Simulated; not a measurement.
Polarisabilities and homonuclear dispersion coefficients (atomic units). Code: a radial shooting solver on a logarithmic mesh with Libxc functionals. Model: scalar-relativistic Kohn-Sham, LB94 model potential, spin-unpolarised, spherical densities, finite nucleus; Fermi nuclear charge, rms radius of each element as measured or else 0.836 A^(1/3) + 0.57 fm. Response by self-consistent Sternheimer equations with the Hartree and adiabatic LDA kernel, the relativistic mass of each level held fixed and spin-orbit coupling left out. For heavy and open-shell atoms this level of theory can miss by tens of per cent. "Uncoupled" leaves out the induced potential. Quadrupole and octupole values are given only where no p, d or f shell is open.

| species | configuration | alpha1 (bohr^3) | alpha1, uncoupled | C6 | recommended alpha1 |
|---|---|---|---|---|---|
| Cf | [Rn] 5f10 7s2 | 86.90 | 156.8 | 1123 | 122 +/- 20 |
| Cf+ | [Rn] 5f10 7s1 | 36.97 | 66.20 | 314.4 | - |
| Cf2+ | [Rn] 5f10 | 10.53 | 26.16 | 76.31 | - |
| Cf3+ | [Rn] 5f9 | 7.478 | 16.31 | 53.31 | - |
| Cf4+ | [Rn] 5f8 | 5.845 | 11.79 | 39.54 | - |
| Cf5+ | [Rn] 5f7 | 4.796 | 9.174 | 30.41 | - |
| Cf6+ | [Rn] 5f6 | 4.055 | 7.464 | 24.01 | - |

Recommended values: Schwerdtfeger and Nagle, table of static dipole polarisabilities (2023 update), measured or computed.

Beside tabulated values, note that spin-unpolarised runs miss the spin-polarisation part of the exchange energy of open shells.

Timing: 7 timed runs behind this took 1.1 to 4.7 s of wall time each (median 1.2 s), on one thread (processor not recorded).
